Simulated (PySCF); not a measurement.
The vertical singlet excitations below were computed for one of the candidates. Level of theory: TDDFT B3LYP/def2-SVPD, vertical, gas phase, core orbitals frozen in the response in PySCF. Geometries: GFN2-xTB, one conformer each.

```
state  E (eV)       f
   S1    5.91  0.0069
   S2    6.24   0.026
   S3    6.83  0.0038
   S4    7.20   0.036
   S5    7.56   0.017
   S6    7.65   0.013
   S7    7.83  0.0065
   S8    8.00   0.040
```

Triplets computed (Tamm–Dancoff): 5.52, 5.88, 6.63 eV.

**Question.** Which structure fits? All have the formula C2H5F3SSi.
A. `CSC[Si](F)(F)F`
B. `FC(F)(F)SC[SiH3]`
C. `C[Si@@H](S)C(F)(F)F`
D. `CS[Si@H](F)C(F)F`
E. `C(C(F)(F)F)S[SiH3]`

**Answer.** C. Its S1, at 5.91 eV, is the highest among the candidates; the nearest of the others has S1 at 5.65 eV. S1 is HOMO→LUMO (92%). Löwdin shares by element: HOMO sulfur 76%, silicon 10%, hydrogen 7% or more; LUMO sulfur 32%, silicon 23%, hydrogen 15% or more, carbon 10% or more (atoms not listed hold the other 20%). At the same level the other candidates give, for their lowest levels:
- `CSC[Si](F)(F)F`: 5.12 eV (f 0.006); 5.54 eV (f 0.008); 5.99 eV (f 0.011); 6.62 eV (f 0.008); 6.72 eV (f 0.030); T1 4.62 eV; HOMO -6.67, LUMO -0.38 eV
- `FC(F)(F)CS[SiH3]`: 5.65 eV (f 0.011); 5.69 eV (f 0.001); 6.45 eV (f 0.004); 6.88 eV (f 0.003); 7.17 eV (f 0.003); T1 5.18 eV; HOMO -7.12, LUMO -0.45 eV
- `FC(F)(F)SC[SiH3]`: 5.31 eV (f 0.004); 6.40 eV (f 0.018); 6.60 eV (f 0.006); 6.92 eV (f 0.022); 7.23 eV (f 0.039); T1 4.84 eV; HOMO -7.16, LUMO -0.59 eV
- `CS[Si@H](F)C(F)F`: 5.33 eV (f 0.002); 6.22 eV (f 0.030); 6.67 eV (f 0.019); 6.84 eV (f 0.014); 7.03 eV (f 0.020); T1 4.98 eV; HOMO -7.36, LUMO -0.90 eV

The values belong to the conformer `[CH3:1][Si@@H:2]([SH:3])[C:4]([F:5])([F:6])[F:7]`: C1–Si2–C4–F5 71°, H–S3–Si2–C1 142°.

Time and hardware: 5 timed runs behind this (TDDFT B3LYP/def2-SVPD; inputs of 12 atoms) took 48 s to 1.7 min of wall time each (median 71 s), on one thread of various Arm Neoverse and Intel Xeon processors. The hosts were shared, so the times are rough.
